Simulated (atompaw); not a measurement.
**LDA (PW92) PAW (atompaw) dataset for Sr (Z = 38), scalar-relativistic all-electron reference.**

Input for atompaw 4.2.0.5:

```
Sr 38
LDA-PW scalarrelativistic loggrid 1500 logderivrange -4 5 226
5 5 4 0 0 0
5 0 1
5 1 0
4 2 0
0 0 0
c
c
c
c
v
c
c
v
v
c
v
2
2.95 2.50 2.30 2.80
y
2.2
n
n
y
0.35
n
custom polynom2 7 10 vanderbiltortho sinc
bessel
2.95
2.95
2.40
2.95
2.05
2.95
PWSCFOUT
UPFDX 0.0125d0 UPFXMIN -7.d0 UPFZMESH 38.d0
END
```

Command:

```bash
atompaw < Sr.input > Sr.log
```

Output (summary file):

```
Completed calculations for Sr (AE)

 Exchange-correlation type: LDA, Perdew-Wang correlation

 Radial integration grid is logarithmic
 r0 =   2.2442991E-04 h =   8.5283366E-03   n =      1500 rmax =   8.0000000E+01

 Scalar relativistic calculation

 AEatom converged in  33 iterations
   nz     =  38.00
   delta  =       4.355956725963E-16

 All Electron Orbital energies:
  n  l      occupancy      energy
  1  0      2.0000000E+00 -1.1700553E+03
  2  0      2.0000000E+00 -1.5887805E+02
  3  0      2.0000000E+00 -2.4929976E+01
  4  0      2.0000000E+00 -3.4785152E+00
  5  0      1.0000000E+00 -6.3079309E-01
  2  1      6.0000000E+00 -1.4134734E+02
  3  1      6.0000000E+00 -1.9273680E+01
  4  1      6.0000000E+00 -2.1476811E+00
  5  1      0.0000000E+00 -4.0826016E-01
  3  2      1.0000000E+01 -9.9014828E+00
  4  2      0.0000000E+00 -5.1390817E-01

 Total energy
   Total                    :    -6351.18669924316964

 ---
 Completed calculations for Sr (SC)

 Exchange-correlation type: LDA, Perdew-Wang correlation

 Radial integration grid is logarithmic
 r0 =   2.2442991E-04 h =   8.5283366E-03   n =      1500 rmax =   8.0000000E+01

 Scalar relativistic calculation

 SCatom converged in   4 iterations
   nz     =  38.00
   delta  =       2.746166864669E-16

 Valence Electron Orbital energies:
  n  l      occupancy      energy
   5  0      1.0000000E+00 -6.3079309E-01
   4  1      6.0000000E+00 -2.1476811E+00
   5  1      0.0000000E+00 -4.0826016E-01
   4  2      0.0000000E+00 -5.1390817E-01

 Total energy
   Total                    :    -6351.18669924281949
   Valence                  :     -230.24559940344898

 PAW parameters:
       lmax =            2
         rc =    2.9743218533088038
        irc =         1114
   rc_shape =    2.5078737928597841
    rc_vloc =    2.3028418953278234
    rc_core =    2.8019428923173626
   Vloc: truncated form - Vps(r)=A.sin(qr)/r for r<rc
   Projector type: improved polynomial pseudization + Vanderbilt ortho.
   Sinc^2 compensation charge shape zeroed at   2.5079E+00

 Number of basis functions     6
 No.   n  nodes  l      Energy         Cp coeff         Occ
  1    5    4    0   -0.6307931E+00  0.1632637E+02  0.1000000E+01
  2  999    5    0    0.2200000E+01  0.3481091E-01  0.0000000E+00
  3    4    2    1   -0.2147681E+01 -0.3023143E+01  0.6000000E+01
  4    5    3    1   -0.4082602E+00  0.2744060E+02  0.0000000E+00
  5    4    1    2   -0.5139082E+00 -0.1598145E+02  0.0000000E+00
  6  999    2    2    0.3500000E+00 -0.1637963E+01  0.0000000E+00

 Eigenvalues of overlap operator (in the basis of projectors):
    1        1.41657556E-02
    2        1.85010671E-01
    3        1.24266078E+00
    4        2.71101576E+01
    5        7.20624998E+02
    6        7.25208359E+05

 Orbital leakage outside PAW augmentation regions
   orb  is_core?  %out_of_sphere
   1 0    T           0.00
   2 0    T          -0.00
   3 0    T           0.00
   4 0    T           0.53
   5 0    F          75.13
   2 1    T           0.00
   3 1    T           0.00
   4 1    F           2.42
   5 1    F          89.67
   3 2    T           0.00
   4 2    F          37.27

 Summary of PAW energies
   Total valence energy     :   -230.24547120025903
   Smooth energy            :     10.02916322927096
   One center               :   -240.27463442952998
   Smooth kinetic           :      6.04525825628075
   Vloc energy              :      1.37896703529922
   Smooth exch-corr         :     -2.74151834269476
   One-center xc            :   -199.34105680040062
```

The run took about 3.7 s on one core of a shared server CPU.
